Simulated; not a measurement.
## Molecular dynamics of BCl3H4Si

Input:

```yaml
crystal:
  periodic: [false, false, false]
  atoms:
    - { symbol: B, position_ang: [-0.095295, -0.338257, 0.134617] }
    - { symbol: Cl, position_ang: [0.346376, 0.764522, 2.036482] }
    - { symbol: Cl, position_ang: [1.193306, 0.085389, -1.012832] }
    - { symbol: Cl, position_ang: [-1.796935, -0.014438, -0.260538] }
    - { symbol: Si, position_ang: [0.131602, -2.442548, 0.757312] }
    - { symbol: H, position_ang: [-0.180151, -3.011345, -0.557541] }
    - { symbol: H, position_ang: [1.502015, -2.749193, 1.182203] }
    - { symbol: H, position_ang: [-0.85296, -2.827791, 1.774575] }
    - { symbol: H, position_ang: [0.24624, -0.674638, 1.447422] }
basis:
  gaussian: { orbitals: def2-mTZVP }
hamiltonian:
  xc: hf
md:
  timestep: 0.5
  n_steps: 200
  ensemble: nve
  temperature: 100.0
  initial_velocities: maxwell_boltzmann
  seed: 10406
```

Command:

```bash
$ dft run input.yaml --threads 4 --pin off --max-ram 5120MiB --backend cpu --events-out ev --progress --plain --runs-dir out
```

It starts at the highest image of a converged band. Of that band: Neighbouring images differ by up to 2.5 eV, so the band resolves the path poorly. A vibrational analysis at the climbing image gives one clearly imaginary mode, 1429i cm⁻¹: a first-order saddle point.

Output, in part (one step line in 3, the closing report, with atoms numbered from 0):

```
md step     0: t =     0.00 fs  T =   100.0 K  F+E_penalty+E_count = -46108.54080423 eV  E_kin = 0.090482 eV  conserved = -46108.45032223 eV  (36 SCF iters)
md step     3: t =     1.50 fs  T =    86.1 K  F+E_penalty+E_count = -46108.52808223 eV  E_kin = 0.077888 eV  conserved = -46108.45019424 eV  (28 SCF iters)
md step     6: t =     3.00 fs  T =    61.9 K  F+E_penalty+E_count = -46108.50600114 eV  E_kin = 0.056000 eV  conserved = -46108.45000118 eV  (28 SCF iters)
md step     9: t =     4.50 fs  T =    53.8 K  F+E_penalty+E_count = -46108.49874401 eV  E_kin = 0.048717 eV  conserved = -46108.45002741 eV  (28 SCF iters)
md step    12: t =     6.00 fs  T =    58.9 K  F+E_penalty+E_count = -46108.50351544 eV  E_kin = 0.053315 eV  conserved = -46108.45020082 eV  (29 SCF iters)
md step    15: t =     7.50 fs  T =    53.8 K  F+E_penalty+E_count = -46108.49894252 eV  E_kin = 0.048708 eV  conserved = -46108.45023480 eV  (28 SCF iters)
md step    18: t =     9.00 fs  T =    34.3 K  F+E_penalty+E_count = -46108.48106015 eV  E_kin = 0.031001 eV  conserved = -46108.45005929 eV  (28 SCF iters)
md step    21: t =    10.50 fs  T =    24.4 K  F+E_penalty+E_count = -46108.47203416 eV  E_kin = 0.022103 eV  conserved = -46108.44993109 eV  (29 SCF iters)
md step    24: t =    12.00 fs  T =    41.4 K  F+E_penalty+E_count = -46108.48751359 eV  E_kin = 0.037448 eV  conserved = -46108.45006585 eV  (28 SCF iters)
md step    27: t =    13.50 fs  T =    67.0 K  F+E_penalty+E_count = -46108.51087562 eV  E_kin = 0.060624 eV  conserved = -46108.45025145 eV  (28 SCF iters)
md step    30: t =    15.00 fs  T =    76.1 K  F+E_penalty+E_count = -46108.51908521 eV  E_kin = 0.068889 eV  conserved = -46108.45019604 eV  (29 SCF iters)
md step    33: t =    16.50 fs  T =    76.5 K  F+E_penalty+E_count = -46108.51915246 eV  E_kin = 0.069178 eV  conserved = -46108.44997487 eV  (29 SCF iters)
md step    36: t =    18.00 fs  T =    98.9 K  F+E_penalty+E_count = -46108.53932684 eV  E_kin = 0.089448 eV  conserved = -46108.44987872 eV  (28 SCF iters)
md step    39: t =    19.50 fs  T =   158.7 K  F+E_penalty+E_count = -46108.59357071 eV  E_kin = 0.143631 eV  conserved = -46108.44993980 eV  (36 SCF iters)
md step    42: t =    21.00 fs  T =   251.3 K  F+E_penalty+E_count = -46108.67734433 eV  E_kin = 0.227389 eV  conserved = -46108.44995529 eV  (36 SCF iters)
md step    45: t =    22.50 fs  T =   377.8 K  F+E_penalty+E_count = -46108.79187101 eV  E_kin = 0.341828 eV  conserved = -46108.45004342 eV  (36 SCF iters)
md step    48: t =    24.00 fs  T =   530.8 K  F+E_penalty+E_count = -46108.93096401 eV  E_kin = 0.480302 eV  conserved = -46108.45066245 eV  (37 SCF iters)
md step    51: t =    25.50 fs  T =   651.4 K  F+E_penalty+E_count = -46109.04036989 eV  E_kin = 0.589379 eV  conserved = -46108.45099080 eV  (35 SCF iters)
md step    54: t =    27.00 fs  T =   747.3 K  F+E_penalty+E_count = -46109.12584988 eV  E_kin = 0.676168 eV  conserved = -46108.44968225 eV  (35 SCF iters)
md step    57: t =    28.50 fs  T =   970.8 K  F+E_penalty+E_count = -46109.32894116 eV  E_kin = 0.878369 eV  conserved = -46108.45057187 eV  (35 SCF iters)
md step    60: t =    30.00 fs  T =  1221.4 K  F+E_penalty+E_count = -46109.55631540 eV  E_kin = 1.105126 eV  conserved = -46108.45118899 eV  (34 SCF iters)
md step    63: t =    31.50 fs  T =  1432.7 K  F+E_penalty+E_count = -46109.74611221 eV  E_kin = 1.296359 eV  conserved = -46108.44975278 eV  (34 SCF iters)
md step    66: t =    33.00 fs  T =  1739.6 K  F+E_penalty+E_count = -46110.02528628 eV  E_kin = 1.574010 eV  conserved = -46108.45127605 eV  (33 SCF iters)
md step    69: t =    34.50 fs  T =  1970.4 K  F+E_penalty+E_count = -46110.23469933 eV  E_kin = 1.782825 eV  conserved = -46108.45187430 eV  (32 SCF iters)
md step    72: t =    36.00 fs  T =  2015.1 K  F+E_penalty+E_count = -46110.27431555 eV  E_kin = 1.823329 eV  conserved = -46108.45098637 eV  (32 SCF iters)
md step    75: t =    37.50 fs  T =  1969.0 K  F+E_penalty+E_count = -46110.23216755 eV  E_kin = 1.781557 eV  conserved = -46108.45061051 eV  (32 SCF iters)
md step    78: t =    39.00 fs  T =  1889.6 K  F+E_penalty+E_count = -46110.16050956 eV  E_kin = 1.709763 eV  conserved = -46108.45074698 eV  (32 SCF iters)
md step    81: t =    40.50 fs  T =  1770.5 K  F+E_penalty+E_count = -46110.05253032 eV  E_kin = 1.602017 eV  conserved = -46108.45051307 eV  (32 SCF iters)
md step    84: t =    42.00 fs  T =  1649.2 K  F+E_penalty+E_count = -46109.94218355 eV  E_kin = 1.492268 eV  conserved = -46108.44991562 eV  (32 SCF iters)
md step    87: t =    43.50 fs  T =  1610.3 K  F+E_penalty+E_count = -46109.90671986 eV  E_kin = 1.457053 eV  conserved = -46108.44966666 eV  (33 SCF iters)
md step    90: t =    45.00 fs  T =  1689.3 K  F+E_penalty+E_count = -46109.97867794 eV  E_kin = 1.528533 eV  conserved = -46108.45014496 eV  (34 SCF iters)
md step    93: t =    46.50 fs  T =  1829.0 K  F+E_penalty+E_count = -46110.10548851 eV  E_kin = 1.654927 eV  conserved = -46108.45056162 eV  (35 SCF iters)
md step    96: t =    48.00 fs  T =  1980.3 K  F+E_penalty+E_count = -46110.24230059 eV  E_kin = 1.791844 eV  conserved = -46108.45045660 eV  (35 SCF iters)
md step    99: t =    49.50 fs  T =  2145.7 K  F+E_penalty+E_count = -46110.39242104 eV  E_kin = 1.941514 eV  conserved = -46108.45090681 eV  (33 SCF iters)
md step   102: t =    51.00 fs  T =  2266.4 K  F+E_penalty+E_count = -46110.50187934 eV  E_kin = 2.050652 eV  conserved = -46108.45122728 eV  (34 SCF iters)
md step   105: t =    52.50 fs  T =  2297.7 K  F+E_penalty+E_count = -46110.52980810 eV  E_kin = 2.079037 eV  conserved = -46108.45077146 eV  (33 SCF iters)
md step   108: t =    54.00 fs  T =  2292.2 K  F+E_penalty+E_count = -46110.52444622 eV  E_kin = 2.073989 eV  conserved = -46108.45045700 eV  (32 SCF iters)
md step   111: t =    55.50 fs  T =  2292.6 K  F+E_penalty+E_count = -46110.52496519 eV  E_kin = 2.074364 eV  conserved = -46108.45060123 eV  (33 SCF iters)
md step   114: t =    57.00 fs  T =  2280.6 K  F+E_penalty+E_count = -46110.51432225 eV  E_kin = 2.063536 eV  conserved = -46108.45078607 eV  (34 SCF iters)
md step   117: t =    58.50 fs  T =  2232.6 K  F+E_penalty+E_count = -46110.47068511 eV  E_kin = 2.020141 eV  conserved = -46108.45054375 eV  (35 SCF iters)
md step   120: t =    60.00 fs  T =  2184.7 K  F+E_penalty+E_count = -46110.42684323 eV  E_kin = 1.976805 eV  conserved = -46108.45003807 eV  (28 SCF iters)
md step   123: t =    61.50 fs  T =  2203.2 K  F+E_penalty+E_count = -46110.44361624 eV  E_kin = 1.993505 eV  conserved = -46108.45011150 eV  (28 SCF iters)
md step   126: t =    63.00 fs  T =  2279.0 K  F+E_penalty+E_count = -46110.51266764 eV  E_kin = 2.062098 eV  conserved = -46108.45056949 eV  (34 SCF iters)
md step   129: t =    64.50 fs  T =  2353.5 K  F+E_penalty+E_count = -46110.57994113 eV  E_kin = 2.129457 eV  conserved = -46108.45048397 eV  (33 SCF iters)
md step   132: t =    66.00 fs  T =  2434.5 K  F+E_penalty+E_count = -46110.65280341 eV  E_kin = 2.202750 eV  conserved = -46108.45005310 eV  (34 SCF iters)
md step   135: t =    67.50 fs  T =  2578.2 K  F+E_penalty+E_count = -46110.78284667 eV  E_kin = 2.332845 eV  conserved = -46108.45000168 eV  (34 SCF iters)
md step   138: t =    69.00 fs  T =  2791.3 K  F+E_penalty+E_count = -46110.97613306 eV  E_kin = 2.525624 eV  conserved = -46108.45050955 eV  (36 SCF iters)
md step   141: t =    70.50 fs  T =  3001.9 K  F+E_penalty+E_count = -46111.16735421 eV  E_kin = 2.716197 eV  conserved = -46108.45115743 eV  (31 SCF iters)
md step   144: t =    72.00 fs  T =  3119.5 K  F+E_penalty+E_count = -46111.27401236 eV  E_kin = 2.822579 eV  conserved = -46108.45143307 eV  (31 SCF iters)
md step   147: t =    73.50 fs  T =  3109.1 K  F+E_penalty+E_count = -46111.26441821 eV  E_kin = 2.813187 eV  conserved = -46108.45123131 eV  (31 SCF iters)
md step   150: t =    75.00 fs  T =  3005.4 K  F+E_penalty+E_count = -46111.17030564 eV  E_kin = 2.719377 eV  conserved = -46108.45092850 eV  (32 SCF iters)
md step   153: t =    76.50 fs  T =  2863.8 K  F+E_penalty+E_count = -46111.04181193 eV  E_kin = 2.591202 eV  conserved = -46108.45061030 eV  (32 SCF iters)
md step   156: t =    78.00 fs  T =  2744.7 K  F+E_penalty+E_count = -46110.93355387 eV  E_kin = 2.483473 eV  conserved = -46108.45008039 eV  (33 SCF iters)
md step   159: t =    79.50 fs  T =  2728.5 K  F+E_penalty+E_count = -46110.91858703 eV  E_kin = 2.468791 eV  conserved = -46108.44979570 eV  (33 SCF iters)
md step   162: t =    81.00 fs  T =  2855.2 K  F+E_penalty+E_count = -46111.03368082 eV  E_kin = 2.583449 eV  conserved = -46108.45023144 eV  (32 SCF iters)
md step   165: t =    82.50 fs  T =  3061.4 K  F+E_penalty+E_count = -46111.22107803 eV  E_kin = 2.770026 eV  conserved = -46108.45105247 eV  (32 SCF iters)
md step   168: t =    84.00 fs  T =  3220.3 K  F+E_penalty+E_count = -46111.36539205 eV  E_kin = 2.913770 eV  conserved = -46108.45162236 eV  (31 SCF iters)
md step   171: t =    85.50 fs  T =  3233.4 K  F+E_penalty+E_count = -46111.37720299 eV  E_kin = 2.925612 eV  conserved = -46108.45159075 eV  (31 SCF iters)
md step   174: t =    87.00 fs  T =  3091.7 K  F+E_penalty+E_count = -46111.24834146 eV  E_kin = 2.797423 eV  conserved = -46108.45091802 eV  (31 SCF iters)
md step   177: t =    88.50 fs  T =  2882.6 K  F+E_penalty+E_count = -46111.05834037 eV  E_kin = 2.608236 eV  conserved = -46108.45010452 eV  (33 SCF iters)
md step   180: t =    90.00 fs  T =  2713.5 K  F+E_penalty+E_count = -46110.90525640 eV  E_kin = 2.455272 eV  conserved = -46108.44998461 eV  (37 SCF iters)
md step   183: t =    91.50 fs  T =  2602.6 K  F+E_penalty+E_count = -46110.80523139 eV  E_kin = 2.354872 eV  conserved = -46108.45035893 eV  (60 SCF iters)
md step   186: t =    93.00 fs  T =  2502.4 K  F+E_penalty+E_count = -46110.71457862 eV  E_kin = 2.264195 eV  conserved = -46108.45038377 eV  (37 SCF iters)
md step   189: t =    94.50 fs  T =  2407.5 K  F+E_penalty+E_count = -46110.62845740 eV  E_kin = 2.178372 eV  conserved = -46108.45008552 eV  (37 SCF iters)
md step   192: t =    96.00 fs  T =  2358.0 K  F+E_penalty+E_count = -46110.58349739 eV  E_kin = 2.133527 eV  conserved = -46108.44997006 eV  (37 SCF iters)
md step   195: t =    97.50 fs  T =  2371.2 K  F+E_penalty+E_count = -46110.59573887 eV  E_kin = 2.145552 eV  conserved = -46108.45018649 eV  (39 SCF iters)
md step   198: t =    99.00 fs  T =  2418.4 K  F+E_penalty+E_count = -46110.63868029 eV  E_kin = 2.188216 eV  conserved = -46108.45046419 eV  (38 SCF iters)
md step   200: t =   100.00 fs  T =  2448.9 K  F+E_penalty+E_count = -46110.66625163 eV  E_kin = 2.215774 eV  conserved = -46108.45047780 eV  (60 SCF iters)
Total energy: -46110.66625163 eV, -1694.5357298153 hartree
Atom 0 at    -0.175382     0.385448     0.110236 Å, force     1.236565     3.439984     2.558078 eV/Å
Atom 1 at     0.247060     1.388985     1.830366 Å, force    -0.541266    -1.923414    -2.268470 eV/Å
Atom 2 at     1.228451     0.304069    -0.922213 Å, force    -0.799378    -0.709648     0.098482 eV/Å
Atom 3 at    -1.862536     0.415060    -0.212909 Å, force     0.098781    -0.789260    -0.402475 eV/Å
Atom 4 at     0.309867    -4.082733     0.865626 Å, force    -0.051671     1.324653     0.114716 eV/Å
Atom 5 at    -0.475305    -3.304999    -0.138678 Å, force    -0.154497    -0.534519     0.129495 eV/Å
Atom 6 at     1.614439    -3.344802     0.780200 Å, force    -0.178274    -0.663193     0.298240 eV/Å
Atom 7 at     0.357222    -5.517381     0.639338 Å, force     0.210929    -0.269335    -0.383639 eV/Å
Atom 8 at    -0.325286    -3.914978     2.196229 Å, force     0.178811     0.124732    -0.144427 eV/Å
Dipole moment:    -0.087564    -0.380749    -0.345162 e Å
```

All steps were run. The conserved energy stayed within 0.18 meV per atom of its start (net change -0.017 meV per atom), so the integration is sound. The system heated up, since it started high on the potential surface and ran downhill. A run of 0.1 ps of so small a system gives no equilibrium averages. The orbitals stay closed-shell, which can raise the energy where a bond breaks towards radicals; this wasn't checked here.

The step under study would form B1–Si5, Cl2–H9 and break B1–Cl2, Si5–H9. These pairs go: B1–Si5 2.21 → 4.56 Å, Cl2–H9 1.56 → 5.35 Å, B1–Cl2 2.24 → 2.04 Å, Si5–H9 1.90 → 1.48 Å. In the last frame they stand as before the step (other bonds may differ from the relaxed reactants and products). Also parted: B1–H9 1.40 → 4.78 Å. It ends as BCl3 + H4Si. Pairs count as bonded within 1.25 times the sum of covalent radii (0.12 Å more for H–H).

Last frame:

```xyz
9
Properties=species:S:1:pos:R:3
B -0.175 0.385 0.110
Cl 0.247 1.389 1.830
Cl 1.228 0.304 -0.922
Cl -1.863 0.415 -0.213
Si 0.310 -4.083 0.866
H -0.475 -3.305 -0.139
H 1.614 -3.345 0.780
H 0.357 -5.517 0.639
H -0.325 -3.915 2.196
```

Run time: 3.3 min on 4 threads of Arm Neoverse V1 (shared host), peak memory 0.28 GiB.
